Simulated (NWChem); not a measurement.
C4H4O2; SMILES O1C(=C=C)OC1

```xyz
10

C      0.0000     0.0000     2.6515
C      0.0000     0.0000     1.3427
C      0.0000     0.0000     0.0405
O      0.0000     1.0292    -0.8945
C      0.0000     0.0000    -1.8926
O      0.0000    -1.0292    -0.8945
H      0.9236     0.0000     3.2341
H     -0.9236     0.0000     3.2341
H     -0.9092     0.0000    -2.5044
H      0.9092     0.0000    -2.5044
```
Atoms are numbered in this order, from 1.

All runs: NWChem. Medium grid unless said otherwise, to which SCAN and Minnesota functionals are sensitive. Structure relaxed at the B3LYP/6-31G* (spherical d) level.

For level r2SCAN/def2-TZVP:

* **highest occupied level (eV)**: -5.26
* **orbital gap (eV)**: 3.42

What are these values for level Hartree-Fock/def2-TZVP?

The highest occupied level (eV) is -9.18 and the orbital gap (eV) is 12.14.
